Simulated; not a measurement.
`O/C=C/[SiH2]O` + `[CH3][Ge]([F])([F])[SiH3]` → `O/C=C/[SiH2][SiH3]` + `[CH3][Ge]([OH])([F])[F]`  (redistribution)

Gas-phase electronic energies from the program, PBE0-D4/def2-TZVP geometries. CCSD(T)/CBS is the MP2 limit (def2-TZVPP, def2-QZVPP) plus CCSD(T) − MP2 in def2-TZVPP, frozen cores. Double bonds are as drawn, so ΔE can hold a change between cis and trans. DFT in def2-TZVPP. For Ge outer-core shells are correlated without core-valence functions, which leaves a few kJ/mol of doubt a bond. Scalar relativity is left out up to krypton. Each species was taken in one conformer, which may not be the lowest.

| level | ΔE (kcal/mol) | difference from CCSD(T)/CBS |
| --- | --- | --- |
| r2SCAN-D4 | 13.0 | -0.2 |
| PBE0-D4 | 12.3 | -0.9 |
| ωB97X-V | 12.8 | -0.4 |
| HF/def2-TZVPP | 13.8 | 0.6 |
| SCS-MP2/def2-TZVPP | 12.8 | -0.4 |
| CCSD/def2-TZVPP | 12.4 | -0.8 |
| CCSD(T)/def2-TZVPP | 12.0 | -1.2 |
| HF/def2-QZVPP | 13.9 | 0.7 |
| MP2/def2-QZVPP | 13.4 | 0.2 |
| MP2/CBS(def2) | 13.9 | 0.7 |
| CCSD(T)/CBS | 13.2 | 0 |

Largest T1 diagnostic among the species: 0.013.

In def2-TZVPP, CCSD(T) changes the Hartree–Fock value by −1.8 kcal/mol (the triples alone add −0.4 kcal/mol) and MP2 changes it by −1.2 kcal/mol.

CCSD(T)/CBS has its own doubt, a few kJ/mol and more with outer-core shells, so smaller differences from it don't rank the levels.

Wall times of runs on species here (9 to 13 atoms): PBE0-D4/def2-TZVPP single point (4 runs), 2.6 to 5.5 s each on 2 to 4 threads; CCSD(T)/def2-TZVPP single point (4 runs), 4.6 s to 2.5 min each on 2 to 4 threads, plus one NVIDIA H100 GPU for one of the runs. They ran on various AMD EPYC, Arm Neoverse and Intel Xeon processors (where recorded). Some hosts and some GPUs were shared, and the program was a development build.
